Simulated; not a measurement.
Reactions of `BOB(F)S`.

Gas-phase electronic energies from the program, PBE0-D4/def2-TZVP geometries. CBS: MP2 limit from def2 TZ/QZ plus the TZ coupled-cluster correction, frozen cores. This one scheme is used for every species, atoms too. DFT in def2-TZVPP. B3LYP here is the variant with VWN-RPA as its local correlation; programs differ in this. No spin–orbit coupling; open shells (•) take unrestricted orbitals. Spin–orbit coupling would lower the free atoms: a little for B, F, O, S. Each species was taken in one conformer, which may not be the lowest.

```
                                     reaction  CCSD(T)/CBS(def2) (kJ/mol)
      `BOB(F)S` + `CNC` → `CN(C)B(F)S` + `BO`                           ?
        `BOB(F)S` + CH₃NH₂ → `CNB(F)S` + `BO`                         -18
               `BOB(F)S` → `F[B]S`• + `B[O]`•                         545
            `BOB(F)S` + NH₃ → `NB(F)S` + `BO`                          -7
       `BOB(F)S` → 2 B• + F• + 3 H• + O• + S•                        3248
`BOB(F)S` + `O[SiH3]` → `FB(S)O[SiH3]` + `BO`                           ?
            `BOB(F)S` + H₂S → `FB(S)S` + `BO`                          39
                `BOB(F)S` + H₂ → `FBS` + `BO`                           ?
                `BOB(F)S` + H₂ → `BOBF` + H₂S                          36
```

**Question.** Fill in the missing values. (An estimate is asked.)

**Answer.** The program gave: `BOB(F)S` + `CNC` → `CN(C)B(F)S` + `BO`: -23.7 kJ/mol; `BOB(F)S` + `O[SiH3]` → `FB(S)O[SiH3]` + `BO`: -31.3 kJ/mol; `BOB(F)S` + H₂ → `FBS` + `BO`: +79.1 kJ/mol.

Largest T1 diagnostic: 0.040, for `B[O]`•, so its coupled-cluster energy is less sure.

Wall-clock times of runs on species here (2 to 13 atoms): PBE0-D4/def2-TZVPP single point (17 runs), 0.05 to 4.5 s each on 2 to 4 threads, plus one NVIDIA H100 GPU for one of the runs; PBE0-D4/def2-TZVP vibrational analysis (14 runs), 0.15 s to 3 min each on 2 to 4 threads. They ran on various AMD EPYC, Arm Neoverse and Intel Xeon processors (where recorded). Some hosts and some GPUs were shared, so the times are rough. The program was a development build.
